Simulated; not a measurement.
`B[SiH2]N[SiH2]F` + CH₄ → `C[SiH2]N[SiH2]F` + BH₃  (formal exchange of groups at the Si–B bond)

Gas-phase electronic energies from the program, PBE0-D4/def2-TZVP geometries. CCSD(T)/CBS is the MP2 limit (def2-TZVPP, def2-QZVPP) plus CCSD(T) − MP2 in def2-TZVPP, frozen cores. This one scheme is used for every species. DFT in def2-TZVPP. B3LYP here is the variant with VWN-RPA as its local correlation; programs differ in this. One conformer a species, not always the lowest.

`B[SiH2]N[SiH2]F`:

Z-matrix (Å, degrees):
```
Si
N 1 1.759
B 1 2.024 2 102.2
H 1 1.493 2 110.6 3 121.0
H 1 1.492 2 108.4 3 -123.2
Si 2 1.692 1 119.1 3 -0.0
H 2 1.008 1 120.0 3 170.1
H 3 1.193 1 121.5 2 -115.9
H 3 1.197 1 118.6 2 80.7
F 6 1.638 2 103.2 1 20.6
H 6 1.481 2 113.4 1 137.3
H 6 1.480 2 116.6 1 -92.2
```

CH₄:

Cartesian coordinates in Å:
```
C 0.000 0.000 0.000
H -0.287 -0.216 -1.029
H -0.778 0.595 0.477
H 0.938 0.555 0.007
H 0.128 -0.935 0.545
```

`C[SiH2]N[SiH2]F`:

Cartesian coordinates in Å:
```
C 0.421 2.088 0.201
Si -0.768 0.724 -0.245
N 0.033 -0.754 -0.685
Si 0.175 -2.186 0.227
F 1.409 -2.144 1.251
H 1.050 1.794 1.045
H 1.074 2.332 -0.641
H -0.122 2.997 0.476
H -1.623 1.176 -1.377
H -1.629 0.380 0.917
H 0.580 -0.724 -1.535
H 0.440 -3.324 -0.683
H -1.039 -2.360 1.051
```

BH₃:

```xyz
4

B     0.000    0.000    0.000
H    -0.713   -0.427   -0.857
H     0.903   -0.663    0.411
H    -0.190    1.091    0.446
```

**Question.** Is it downhill or uphill in electronic energy at CCSD(T)/CBS, and by how much? (An estimate is asked.)

**Answer.** The program gave: Downhill: ΔE = -0.25 eV.

**Question.** What do these levels give: PBE-D4, PBE0-D4, ωB97X-V, B2PLYP, r2SCAN, B3LYP, HF/def2-TZVPP, MP2/def2-TZVPP, CCSD/def2-TZVPP, CCSD(T)/def2-TZVPP, SCS-MP2/def2-QZVPP, CCSD/CBS(def2)? (Best estimate.)

**Answer.** The program gave: PBE-D4 -0.07, PBE0-D4 -0.14, ωB97X-V -0.21, B2PLYP -0.27, r2SCAN -0.14, B3LYP -0.26, HF/def2-TZVPP -0.50, MP2/def2-TZVPP -0.30, CCSD/def2-TZVPP -0.28, CCSD(T)/def2-TZVPP -0.24, SCS-MP2/def2-QZVPP -0.34, CCSD/CBS(def2) -0.29 eV.

Largest T1 diagnostic among the species: 0.012.

From PBE to PBE0 (25 % exact exchange), in def2-TZVPP and without D4, ΔE moves by −0.07 eV. The D4 term adds +0.04 eV with B3LYP and +0.02 eV with PBE0; it sums over pairs of atoms, weighted by their polarisabilities, and B3LYP, whose exchange is more repulsive, gets the larger term.

Wall-clock times of runs on species here (4 to 13 atoms): PBE-D4/def2-TZVPP single point (4 runs), 0.3 to 3.3 s each on 2 to 4 threads; PBE0-D4/def2-TZVPP single point (4 runs), 0.25 to 3.9 s each on 2 to 4 threads; CCSD(T)/def2-QZVPP single point (2 runs), 4.6 to 4.8 s each on 2 threads; wB97X-V/def2-TZVPP single point (4 runs), 0.75 to 11 s each on 2 to 4 threads; MP2/def2-QZVPP single point (2 runs), 26 to 31 s each on 4 threads; CCSD(T)/def2-TZVPP single point (4 runs), 0.55 s to 4.8 min each on 2 to 4 threads. The processor was Arm Neoverse V1 (where recorded). Some hosts were shared, and the program was a development build.
